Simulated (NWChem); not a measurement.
System: C$_{4}$H$_{12}$Al$_{2}$F$_{2}$; SMILES of its parts [F][Al]([CH3])[CH3].[CH3][Al]([CH3])[F]

NWChem input:

```
start job
memory heap 200 mb stack 900 mb global 1100 mb
geometry units angstroms noautoz
  Al    -0.042497     1.423199    -0.001494
  Al     0.040116    -1.424151     0.001503
  F     -0.002261     0.000752     1.186278
  C      1.681012     2.326385    -0.000731
  H      1.799302     2.972435    -0.886906
  H      2.524050     1.616457     0.002244
  H      1.796242     2.976464     0.882895
  C     -1.815606     2.224930    -0.004048
  H     -1.968522     2.864873    -0.889389
  H     -1.971005     2.865443     0.880437
  H     -2.615933     1.467137    -0.005069
  F     -0.000221    -0.001663    -1.186375
  C      1.813317    -2.225619     0.003919
  H      1.968299    -2.866994    -0.880018
  H      1.966964    -2.864611     0.889803
  H      2.613454    -1.467621     0.003413
  C     -1.683257    -2.327519     0.000840
  H     -1.799092    -2.976404    -0.883576
  H     -2.526318    -1.617631    -0.000593
  H     -1.800769    -2.974827     0.886178
end
basis spherical
  Al library aug-cc-pvdz
  F library aug-cc-pvdz
  C library aug-cc-pvdz
  H library aug-cc-pvdz
end
dft
  xc hfexch
  iterations 150
  semidirect filesize 400000000
  mulliken
end
task dft energy
```

Output (shortened):

```
             Northwest Computational Chemistry Package (NWChem) 7.3.0
             --------------------------------------------------------

 D2H symmetry detected

                             Geometry "geometry" -> ""
                             -------------------------

 Output coordinates in angstroms (scale by  1.889725989 to convert to a.u.)

  No.       Tag          Charge          X              Y              Z
 ---- ---------------- ---------- -------------- -------------- --------------
    1 Al                  13.0000     0.00000000     1.42427490     0.00000000
    2 Al                  13.0000     0.00000000    -1.42427490     0.00000000
    3 F                    9.0000     0.00000000     0.00000000     1.18632754
    4 C                    6.0000     1.74903774     2.27707594     0.00000000
    5 H                    1.0000     1.88457118     2.92149264    -0.88490150
    6 H                    1.0000     2.57102954     1.54286138     0.00000000
    7 H                    1.0000     1.88457118     2.92149264     0.88490150
    8 C                    6.0000    -1.74903774     2.27707594     0.00000000
    9 H                    1.0000    -1.88457118     2.92149264    -0.88490150
   10 H                    1.0000    -1.88457118     2.92149264     0.88490150
   11 H                    1.0000    -2.57102954     1.54286138    -0.00000000
   12 F                    9.0000     0.00000000     0.00000000    -1.18632754
   13 C                    6.0000     1.74903774    -2.27707594     0.00000000
   14 H                    1.0000     1.88457118    -2.92149264    -0.88490150
   15 H                    1.0000     1.88457118    -2.92149264     0.88490150
   16 H                    1.0000     2.57102954    -1.54286138    -0.00000000
   17 C                    6.0000    -1.74903774    -2.27707594     0.00000000
   18 H                    1.0000    -1.88457118    -2.92149264    -0.88490150
   19 H                    1.0000    -2.57102954    -1.54286138     0.00000000
   20 H                    1.0000    -1.88457118    -2.92149264     0.88490150

 Effective nuclear repulsion energy (a.u.)     557.9887311715

      Symmetry information
      --------------------

 Group name             D2h
 Group number             26
 Group order               8
 No. of unique centers     5

  xc_inp: hfexch multiplicative factor not found.

                                 NWChem DFT Module
                                 -----------------

 Summary of "ao basis" -> "ao basis" (spherical)
 ------------------------------------------------------------------------------
       Tag                 Description            Shells   Functions and Types
 ---------------- ------------------------------  ------  ---------------------
 Al                       aug-cc-pvdz               11       27   5s4p2d
 F                        aug-cc-pvdz                9       23   4s3p2d
 C                        aug-cc-pvdz                9       23   4s3p2d
 H                        aug-cc-pvdz                5        9   3s2p

      Symmetry analysis of basis
      --------------------------

        ag         56
        au         22
        b1g        40
        b1u        35
        b2g        25
        b2u        50
        b3g        29
        b3u        43

            General Information
            -------------------
          SCF calculation type: DFT
          Wavefunction type:  closed shell.
          No. of atoms     :    20
          No. of electrons :    80
           Alpha electrons :    40
            Beta electrons :    40
          Charge           :     0
          Spin multiplicity:     1
          Use of symmetry is: on ; symmetry adaption is: on
          Maximum number of iterations: 150
          AO basis - number of functions:   300
                     number of shells:   136
          Convergence on energy requested:  1.00D-06
          Convergence on density requested:  1.00D-05
          Convergence on gradient requested:  5.00D-04

              XC Information
              --------------
                     Hartree-Fock (Exact) Exchange  1.000

      Superposition of Atomic Density Guess
      -------------------------------------

 Sum of atomic energies:        -839.18693649

      Non-variational initial energy
      ------------------------------

 Total energy =    -842.614539
 1-e energy   =   -2269.213232
 2-e energy   =     868.609962
 HOMO         =      -0.346491
 LUMO         =      -0.022916

      Symmetry analysis of molecular orbitals - initial
      -------------------------------------------------

  Numbering of irreducible representations:

     1 ag          2 au          3 b1g         4 b1u         5 b2g
     6 b2u         7 b3g         8 b3u

  Orbital symmetries:

     1 ag          2 b2u         3 ag          4 b1u         5 ag
     6 b2u         7 b3u         8 b1g         9 ag         10 b2u
    11 b3u        12 b1g        13 ag         14 b2u        15 b1u
    16 b3g        17 ag         18 b1u        19 b2u        20 ag
    21 b3u        22 b1g        23 b2u        24 ag         25 b3g
    26 b3u        27 b2g        28 b1u        29 ag         30 b1u
    31 b2u        32 b3g        33 b3u        34 au         35 b2g
    36 b1g        37 ag         38 b2u        39 b1g        40 b3u
    41 ag         42 b2u        43 b3u        44 b1u        45 b1g
    46 ag         47 b3g        48 b2u        49 ag         50 b1u

------------------------------------------------------------
EAF file 0: "./job.aoints.0" size=989855744 bytes
------------------------------------------------------------
               write      read    awrite     aread      wait
               -----      ----    ------     -----      ----
     calls:     1888         0         0         0         0
   data(b): 9.90e+08  0.00e+00  0.00e+00  0.00e+00
   time(s): 0.00e+00  0.00e+00  0.00e+00  0.00e+00  0.00e+00
rate(mb/s): 0.00e+00  0.00e+00
------------------------------------------------------------

     ---------------------------------------------
      Total Density - Mulliken Population Analysis
     ---------------------------------------------

    Atom       Charge   Shell Charges
 -----------   ------   -------------------------------------------------------
    1 Al  13    11.65   2.00  2.03  0.64 -0.03 -0.06  6.01  0.62 -0.07 -0.01  0.33  0.18
    2 Al  13    11.65   2.00  2.03  0.64 -0.03 -0.06  6.01  0.62 -0.07 -0.01  0.33  0.18
    3 F    9     9.78   2.00  0.91  1.03  0.04  3.49  2.21  0.09  0.00  0.01
    4 C    6     6.08   2.01  0.74  0.34 -0.01  2.14  0.83  0.04  0.01 -0.03
    5 H    1     1.01   0.67  0.31  0.01  0.03 -0.01
    6 H    1     1.18   0.67  0.45  0.03  0.03 -0.01
    7 H    1     1.01   0.67  0.31  0.01  0.03 -0.01
    8 C    6     6.08   2.01  0.74  0.34 -0.01  2.14  0.83  0.04  0.01 -0.03
    9 H    1     1.01   0.67  0.31  0.01  0.03 -0.01
   10 H    1     1.01   0.67  0.31  0.01  0.03 -0.01
   11 H    1     1.18   0.67  0.45  0.03  0.03 -0.01
   12 F    9     9.78   2.00  0.91  1.03  0.04  3.49  2.21  0.09  0.00  0.01
   13 C    6     6.08   2.01  0.74  0.34 -0.01  2.14  0.83  0.04  0.01 -0.03
   14 H    1     1.01   0.67  0.31  0.01  0.03 -0.01
   15 H    1     1.01   0.67  0.31  0.01  0.03 -0.01
   16 H    1     1.18   0.67  0.45  0.03  0.03 -0.01
   17 C    6     6.08   2.01  0.74  0.34 -0.01  2.14  0.83  0.04  0.01 -0.03
   18 H    1     1.01   0.67  0.31  0.01  0.03 -0.01
   19 H    1     1.18   0.67  0.45  0.03  0.03 -0.01
   20 H    1     1.01   0.67  0.31  0.01  0.03 -0.01

   convergence    iter        energy       DeltaE   RMS-Dens  Diis-err
 ---------------- ----- ----------------- --------- --------- ---------
 d= 0,ls=0.0,diis     1   -841.3445049337 -1.40D+03  4.07D-03  8.76D-01
 d= 0,ls=0.0,diis     2   -841.4448806989 -1.00D-01  1.20D-03  1.81D-01
 d= 0,ls=0.0,diis     3   -841.4623051689 -1.74D-02  6.31D-04  9.98D-03
 d= 0,ls=0.0,diis     4   -841.4639744853 -1.67D-03  1.05D-04  4.22D-04
 d= 0,ls=0.0,diis     5   -841.4640576176 -8.31D-05  3.34D-05  3.00D-05
  Resetting Diis
 d= 0,ls=0.0,diis     6   -841.4640656110 -7.99D-06  7.52D-06  8.42D-07
 d= 0,ls=0.0,diis     7   -841.4640659378 -3.27D-07  1.41D-06  3.14D-08

         Total DFT energy =     -841.464065937775
      One electron energy =    -2277.764111518278
           Coulomb energy =      960.071997977677
    Exchange-Corr. energy =      -81.760683568700
 Nuclear repulsion energy =      557.988731171527

 Numeric. integr. density =        0.000000000000

                  Occupations of the irreducible representations
                  ----------------------------------------------

                     irrep           alpha         beta
                     --------     --------     --------
                     ag               10.0         10.0
                     au                1.0          1.0
                     b1g               5.0          5.0
                     b1u               5.0          5.0
                     b2g               2.0          2.0
                     b2u               8.0          8.0
                     b3g               3.0          3.0
                     b3u               6.0          6.0

                       DFT Final Molecular Orbital Analysis
                       ------------------------------------

 Vector   38  Occ=2.000000D+00  E=-4.621898D-01  Symmetry=b2u
              MO Center= -2.5D-14, -1.9D-15, -2.8D-18, r^2= 7.8D+00
   Bfn.  Coefficient  Atom+Function         Bfn.  Coefficient  Atom+Function
  ----- ------------  ---------------      ----- ------------  ---------------
     4      0.240555   1 Al s                31     -0.240555   2 Al s
     3      0.214506   1 Al s                30     -0.214506   2 Al s
    82     -0.170041   4 C  px              132      0.170041   8 C  px
   205      0.170041  13 C  px              255     -0.170041  17 C  px
    60     -0.132703   3 F  py              183     -0.132703  12 F  py

 Vector   39  Occ=2.000000D+00  E=-4.034746D-01  Symmetry=b1g
              MO Center=  2.3D-14, -2.1D-13, -1.5D-15, r^2= 8.0D+00
   Bfn.  Coefficient  Atom+Function         Bfn.  Coefficient  Atom+Function
  ----- ------------  ---------------      ----- ------------  ---------------
     9      0.249620   1 Al px               36     -0.249620   2 Al px
    82     -0.219510   4 C  px              132     -0.219510   8 C  px
   205      0.219510  13 C  px              255      0.219510  17 C  px
    23     -0.155805   1 Al d -2             50     -0.155805   2 Al d -2
    18      0.119111   1 Al d -2             45      0.119111   2 Al d -2

 Vector   40  Occ=2.000000D+00  E=-3.983889D-01  Symmetry=b3u
              MO Center=  8.6D-16,  1.8D-13,  1.9D-15, r^2= 8.0D+00
   Bfn.  Coefficient  Atom+Function         Bfn.  Coefficient  Atom+Function
  ----- ------------  ---------------      ----- ------------  ---------------
     9      0.231602   1 Al px               36      0.231602   2 Al px
    82     -0.218518   4 C  px              132     -0.218518   8 C  px
   205     -0.218518  13 C  px              255     -0.218518  17 C  px
   111     -0.134302   6 H  s               170      0.134302  11 H  s
   243     -0.134302  16 H  s               284      0.134302  19 H  s

 Vector   41  Occ=0.000000D+00  E= 2.590208D-02  Symmetry=b2u
              MO Center=  6.1D-15,  2.1D-14,  6.3D-16, r^2= 5.2D+01
   Bfn.  Coefficient  Atom+Function         Bfn.  Coefficient  Atom+Function
  ----- ------------  ---------------      ----- ------------  ---------------
     5      5.164784   1 Al s                32     -5.164784   2 Al s
    16     -2.526986   1 Al py               43     -2.526986   2 Al py
    81     -1.661356   4 C  s               131     -1.661356   8 C  s
   204      1.661356  13 C  s               254      1.661356  17 C  s
    13      1.062197   1 Al py               40      1.062197   2 Al py

 Vector   42  Occ=0.000000D+00  E= 2.989153D-02  Symmetry=ag
              MO Center= -2.4D-15, -1.3D-13,  5.4D-16, r^2= 3.8D+01
   Bfn.  Coefficient  Atom+Function         Bfn.  Coefficient  Atom+Function
  ----- ------------  ---------------      ----- ------------  ---------------
     5      2.729826   1 Al s                32      2.729826   2 Al s
    81     -1.626161   4 C  s               131     -1.626161   8 C  s
   204     -1.626161  13 C  s               254     -1.626161  17 C  s
    16      1.289925   1 Al py               43     -1.289925   2 Al py
     4      0.714793   1 Al s                31      0.714793   2 Al s

 Vector   43  Occ=0.000000D+00  E= 3.244184D-02  Symmetry=b3u
              MO Center=  3.0D-13, -1.9D-12, -1.9D-13, r^2= 4.3D+01
   Bfn.  Coefficient  Atom+Function         Bfn.  Coefficient  Atom+Function
  ----- ------------  ---------------      ----- ------------  ---------------
    15      1.994121   1 Al px               42      1.994121   2 Al px
   112     -1.216131   6 H  s               171      1.216131  11 H  s
   244     -1.216131  16 H  s               285      1.216131  19 H  s
    81      0.641830   4 C  s               131     -0.641830   8 C  s
   204      0.641830  13 C  s               254     -0.641830  17 C  s

     ---------------------------------------------
      Total Density - Mulliken Population Analysis
     ---------------------------------------------

    Atom       Charge   Shell Charges
 -----------   ------   -------------------------------------------------------
    1 Al  13    11.51   2.00  2.03  0.56 -0.26 -0.07  6.00  0.83 -0.13 -0.01  0.44  0.10
    2 Al  13    11.51   2.00  2.03  0.56 -0.26 -0.07  6.00  0.83 -0.13 -0.01  0.44  0.10
    3 F    9     9.88   2.00  0.87  1.07  0.13  3.33  2.32  0.14  0.00  0.01
    4 C    6     5.69   2.01  0.63  0.25 -0.02  2.03  0.77  0.02  0.03 -0.02
    5 H    1     1.15   0.75  0.36  0.01  0.03  0.00
    6 H    1     1.31   0.75  0.49  0.04  0.03 -0.00
    7 H    1     1.15   0.75  0.36  0.01  0.03  0.00
    8 C    6     5.69   2.01  0.63  0.25 -0.02  2.03  0.77  0.02  0.03 -0.02
    9 H    1     1.15   0.75  0.36  0.01  0.03  0.00
   10 H    1     1.15   0.75  0.36  0.01  0.03  0.00
   11 H    1     1.31   0.75  0.49  0.04  0.03 -0.00
   12 F    9     9.88   2.00  0.87  1.07  0.13  3.33  2.32  0.14  0.00  0.01
   13 C    6     5.69   2.01  0.63  0.25 -0.02  2.03  0.77  0.02  0.03 -0.02
   14 H    1     1.15   0.75  0.36  0.01  0.03  0.00
   15 H    1     1.15   0.75  0.36  0.01  0.03  0.00
   16 H    1     1.31   0.75  0.49  0.04  0.03 -0.00
   17 C    6     5.69   2.01  0.63  0.25 -0.02  2.03  0.77  0.02  0.03 -0.02
   18 H    1     1.15   0.75  0.36  0.01  0.03  0.00
   19 H    1     1.31   0.75  0.49  0.04  0.03 -0.00
   20 H    1     1.15   0.75  0.36  0.01  0.03  0.00

     -------------------------------------------
      Total Density - Lowdin Population Analysis
     -------------------------------------------

[...]
```

Level: Hartree-Fock/aug-cc-pVDZ. Coordinates come from a PBE0/def2-SVP optimisation. Not confirmed as a minimum by frequencies.
